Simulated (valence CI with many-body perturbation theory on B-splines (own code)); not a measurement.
**Forbidden lines of Ds29+**

Level of theory: valence CI with perturbative core correlation (CI+MBPT): three valence electrons over a frozen Dirac-Fock core [Xe] 4f14 5d10, a basis of 7 s, 7 p, 7 d, 7 f, 4 g, 2 h functions for each j, with the one-electron correlation potential Σ1, the two-electron term Σ2, the three-electron term Σ3, Breit, model QED; selected CI, second order for the rest, scaled by the run's own slope (own B-spline code, finite nucleus).

No measured spectrum was set against this ion. As an estimate, large intervals hold to a few tenths of a per cent, small ones and those within an open d or f shell to about a per cent. Excitations out of the core, of the other parity, are not computed and may begin above about 154 eV (a cautious bound); beyond it only levels of the ground parity were kept, without lifetimes. The start configuration was taken from a lighter ion of the sequence.

Lines 51 to 100 of 120 in falling wavelength, among levels below 153.69 eV, chosen from the decays that carry over 1 % of a level's rate. Wavelengths and rates use the calculated energies. S is in atomic units (e²a₀⁴ for E2 and M2, e²a₀⁶ for E3), for M1 in squared Bohr magnetons. Weak lines are less certain than strong ones. Lines between different terms over intervals too small for the method are left out, as are lines whose strength nearly cancels. Where a level lies close to another of its J and parity, the split of strength between their lines is uncertain.

Levels are named by their leading jj configuration (3d3/2^4 stands for four electrons in 3d with j = 3/2), which in mixed levels can hold well under half, so a name can repeat and another be missing. Letters in brackets count levels of one name in rising energy.

```csv
λ vac (nm),Upper,Lower,Type,A (s⁻¹),S (a.u.)
172.4,(5f7/2^2 6s) J=9/2,(5f5/2 5f7/2 6s) J=9/2 [b],M1,1.58e+03,3.00e+00
169.9,(5f5/2 5f7/2^2) J=7/2 [a],(5f5/2^2 5f7/2) J=5/2 [a],M1,3.95e+03,5.74e+00
168.6,(5f5/2 5f7/2^2) J=5/2 [a],(5f5/2^2 5f7/2) J=7/2 [b],M1,5.93e+02,6.31e-01
168.1,(5f5/2 5f7/2^2) J=13/2 [b],(5f5/2^2 5f7/2) J=11/2 [b],M1,9.12e+02,2.25e+00
167.6,(5f5/2 5f7/2^2) J=15/2,(5f5/2^2 5f7/2) J=13/2,M1,2.07e+03,5.78e+00
166.7,(5f7/2^3) J=9/2,(5f5/2^2 5f7/2) J=7/2 [c],M1,4.53e+02,7.77e-01
164.9,(5f5/2 5f7/2 6s) J=5/2 [a],(5f5/2^2 6s) J=3/2,M1,2.82e+03,2.82e+00
164.3,(5f5/2 5f7/2^2) J=9/2 [b],(5f5/2^2 5f7/2) J=7/2 [b],M1,3.74e+03,6.16e+00
163.7,(5f5/2 5f7/2^2) J=11/2 [a],(5f5/2^2 5f7/2) J=13/2,M1,3.16e+02,6.16e-01
162.5,(5f7/2^3) J=11/2,(5f5/2 5f7/2^2) J=9/2 [b],M1,2.61e+03,4.98e+00
158.6,(5f5/2 5f7/2^2) J=3/2 [a],(5f5/2^2 5f7/2) J=3/2 [a],M1,5.03e+03,2.98e+00
157.4,(5f5/2 5f7/2^2) J=3/2 [a],(5f5/2^2 5f7/2) J=5/2 [a],M1,7.67e+02,4.43e-01
156.1,(5f5/2 5f7/2^2) J=5/2 [b],(5f5/2^2 5f7/2) J=3/2 [b],M1,1.09e+03,9.22e-01
155.4,(5f5/2 5f7/2^2) J=3/2 [b],(5f5/2^2 5f7/2) J=3/2 [b],M1,1.77e+03,9.87e-01
155.1,(5f5/2 5f7/2^2) J=5/2 [b],(5f5/2^2 5f7/2) J=5/2 [b],M1,2.31e+03,1.92e+00
154.9,(5f5/2 5f7/2^2) J=3/2 [b],(5f5/2^2 5f7/2) J=1/2,M1,3.35e+03,1.84e+00
154.8,(5f5/2 5f7/2^2) J=9/2 [a],(5f5/2^2 5f7/2) J=9/2 [a],M1,4.32e+03,5.94e+00
154.8,(5f5/2^2 5f7/2) J=7/2 [c],(5f5/2^2 5f7/2) J=7/2 [a],M1,1.85e+02,2.03e-01
154.4,(5f5/2 5f7/2^2) J=3/2 [b],(5f5/2^2 5f7/2) J=5/2 [b],M1,9.21e+02,5.03e-01
153.0,(5f5/2 5f7/2 6s) J=9/2 [a],(5f5/2^2 6s) J=7/2,M1,3.35e+03,4.44e+00
151.9,(5f7/2^3) J=9/2,(5f5/2 5f7/2^2) J=11/2 [a],M1,9.53e+02,1.24e+00
151.7,(5f7/2^2 6s) J=9/2,(5f5/2 5f7/2 6s) J=7/2 [a],M1,1.75e+03,2.26e+00
150.7,(5f5/2 5f7/2^2) J=13/2 [a],(5f5/2^2 5f7/2) J=11/2 [a],M1,7.25e+03,1.29e+01
149.3,(5f5/2^2 5f7/2) J=7/2 [c],(5f5/2^2 5f7/2) J=5/2 [a],M1,2.01e+02,1.99e-01
146.8,(5f7/2^3) J=9/2,(5f5/2 5f7/2^2) J=7/2 [a],M1,2.62e+03,3.07e+00
146.4,(5f5/2^2 5f7/2) J=9/2 [a],(5f5/2^3) J=9/2,M1,3.08e+03,3.58e+00
144.3,(5f5/2 5f7/2^2) J=13/2 [b],(5f5/2^2 5f7/2) J=15/2,M1,3.50e+02,5.46e-01
143.7,(5f5/2 5f7/2^2) J=5/2 [a],(5f5/2^2 5f7/2) J=7/2 [a],M1,1.18e+03,7.75e-01
143.6,(5f5/2 5f7/2^2) J=11/2 [a],(5f5/2^2 5f7/2) J=9/2 [a],M1,2.53e+03,3.33e+00
141.1,(5f7/2^3) J=9/2,(5f5/2 5f7/2^2) J=9/2 [a],M1,3.13e+03,3.26e+00
140.6,(5f5/2 5f7/2^2) J=9/2 [b],(5f5/2^2 5f7/2) J=7/2 [a],M1,3.88e+02,4.00e-01
139.9,(5f5/2 5f7/2^2) J=5/2 [a],(5f5/2^2 5f7/2) J=3/2 [a],M1,1.35e+03,8.23e-01
139.9,(5f7/2^2 6s) J=13/2,(5f5/2 5f7/2 6s) J=11/2 [a],M1,4.15e+03,5.89e+00
139.2,(5f7/2^3) J=15/2,(5f5/2 5f7/2^2) J=13/2 [a],M1,6.01e+03,9.62e+00
139.1,(5f5/2 5f7/2 6s) J=5/2 [b],(5f5/2^2 6s) J=5/2,M1,2.46e+03,1.47e+00
138.9,(5f5/2 5f7/2^2) J=5/2 [a],(5f5/2^2 5f7/2) J=5/2 [a],M1,4.94e+02,2.95e-01
137.9,(5f5/2^2 5f7/2) J=5/2 [b],(5f5/2^3) J=3/2,M1,1.35e+03,7.86e-01
137.5,(5f5/2^2 5f7/2) J=1/2,(5f5/2^3) J=3/2,M1,2.36e+03,4.55e-01
137.1,(5f5/2^2 5f7/2) J=3/2 [b],(5f5/2^3) J=3/2,M1,5.85e+01,2.24e-02
137.0,(5f5/2 5f7/2^2) J=5/2 [b],(5f5/2^2 5f7/2) J=7/2 [b],M1,1.10e+03,6.31e-01
136.8,(5f5/2 5f7/2^2) J=17/2,(5f5/2^2 5f7/2) J=15/2,M1,2.01e+03,3.43e+00
131.3,(5f5/2 5f7/2^2) J=9/2 [c],(5f5/2^2 5f7/2) J=9/2 [b],M1,8.84e+02,7.41e-01
128.6,(5f5/2 5f7/2^2) J=1/2,(5f5/2^2 5f7/2) J=3/2 [a],M1,3.59e+02,5.66e-02
126.8,(5f5/2 5f7/2 6s) J=3/2 [a],(5f5/2^2 6s) J=3/2,M1,1.86e+03,5.64e-01
126.6,(5f5/2 5f7/2^2) J=11/2 [b],(5f5/2^2 5f7/2) J=13/2,M1,3.44e+02,3.10e-01
126.4,(5f5/2 5f7/2^2) J=9/2 [a],(5f5/2^2 5f7/2) J=11/2 [a],M1,8.19e+02,6.13e-01
126.3,(5f5/2^2 5f7/2) J=7/2 [a],(5f5/2^3) J=9/2,M1,7.17e+02,4.29e-01
122.8,(5f5/2 6s^2) J=5/2,(5f5/2^2 5f7/2) J=3/2 [b],M1,5.61e+02,2.31e-01
122.6,(5f5/2 5f7/2^2) J=7/2 [b],(5f5/2^2 5f7/2) J=5/2 [b],M1,2.61e+03,1.43e+00
122.1,(5f5/2 6s^2) J=5/2,(5f5/2^2 5f7/2) J=5/2 [b],M1,1.14e+03,4.63e-01
```

The run behind this took 95 s of wall time on one thread of Intel Xeon at 2.3 GHz. The host was shared, so the time is rough.
